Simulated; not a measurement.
Values are calculated unless marked as measured or tabulated.
The thallium ion Tl+, configuration [Hg].

Code: a radial shooting solver on a logarithmic mesh with Libxc functionals. Model: scalar-relativistic Kohn-Sham, BLYP, spin-polarised, spherical densities, point nucleus.

Energy parts (hartree):
| part | energy |
|---|---|
| total | -20246.8045 |
| kinetic | 22813.9845 |
| electron-nucleus | -50480.1638 |
| Hartree | 7798.5352 |
| exchange-correlation | -379.1603 |

Orbitals (lengths in bohr, moments of r in powers of bohr; <r^-3> diverges for s and p1/2):
| orbital | occ. | eigenvalue (hartree) | <r^-3> | <r^4> |
|---|---|---|---|---|
| 1s | 2 | -3147.729 | - | 3.750e-07 |
| 2s | 2 | -560.6618 | - | 0.00005442 |
| 2p | 6 | -482.1730 | 28160 | 0.00004487 |
| 3s | 2 | -134.0176 | - | 0.001958 |
| 3p | 6 | -111.4348 | 6502 | 0.002176 |
| 3d | 10 | -88.06261 | 795.4 | 0.001671 |
| 4s | 2 | -30.10640 | - | 0.04314 |
| 4p | 6 | -22.70605 | 1588 | 0.05794 |
| 4d | 10 | -14.04075 | 171.1 | 0.07868 |
| 4f | 14 | -4.45151 | 34.16 | 0.1374 |
| 5s | 2 | -5.07869 | - | 1.072 |
| 5p | 6 | -3.05848 | 286.1 | 1.973 |
| 5d | 10 | -0.82939 | 18.29 | 9.158 |
| 6s | 2 | -0.59912 | - | 65.87 |

The highest occupied level is 6s at -16.303 eV. For comparison, the ionisation energy in NIST's Atomic Spectra Database is 20.428 eV (measured). In exact Kohn-Sham theory the highest level is minus the ionisation energy, but local and semilocal functionals leave it too shallow, through self-interaction and a potential that decays too fast; potentials with the right tail come closer.

Beside tabulated values, note that scalar-relativistic runs lack spin-orbit coupling.

Run time: the run behind this took 0.4 s on one thread (processor not recorded).
